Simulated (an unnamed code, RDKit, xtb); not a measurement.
System: 1-methylcyclopenta-1,3-diene, C6H8, charge 0, multiplicity 1. SMILES: CC1=CC=CC1

Atoms: C1, C2, C3, C4, C5, C6, H7, H8, H9, H10, H11, H12, H13, H14. Bonds: C1-C2, C1-H7, C1-H8, C1-H9, C2-C3, C2-C6, C3-C4, C3-H10, C4-C5, C4-H11, C5-C6, C5-H12, C6-H13, C6-H14.

Optimised bond lengths (Å) and angles (degrees) at several levels: GFN-FF with xtb; MMFF94 with RDKit; r2SCAN/def2-TZVP with the unnamed code.

| coordinate | GFN-FF | MMFF94 | r2SCAN/def2-TZVP |
|---|---|---|---|
| C1-C2 | 1.483 | (withheld) | 1.487 |
| C1-H7 | 1.091 | (withheld) | 1.091 |
| C1-H8 | 1.091 | (withheld) | 1.096 |
| C2-C3 | 1.341 | (withheld) | 1.350 |
| C2-C6 | 1.506 | (withheld) | 1.503 |
| C3-C4 | 1.458 | (withheld) | 1.460 |
| C3-H10 | 1.077 | (withheld) | 1.084 |
| C4-C5 | 1.335 | (withheld) | 1.347 |
| C2-C1-H7 | 111.2 | (withheld) | 111.2 |
| C2-C1-H8 | 110.9 | (withheld) | 111.5 |

Q: Fill in the missing entries.

A: 
- C1-C2, MMFF94: 1.483
- C1-H7, MMFF94: 1.095
- C1-H8, MMFF94: 1.094
- C2-C3, MMFF94: 1.342
- C2-C6, MMFF94: 1.505
- C3-C4, MMFF94: 1.439
- C3-H10, MMFF94: 1.080
- C4-C5, MMFF94: 1.340
- C2-C1-H7, MMFF94: 111.5
- C2-C1-H8, MMFF94: 110.4
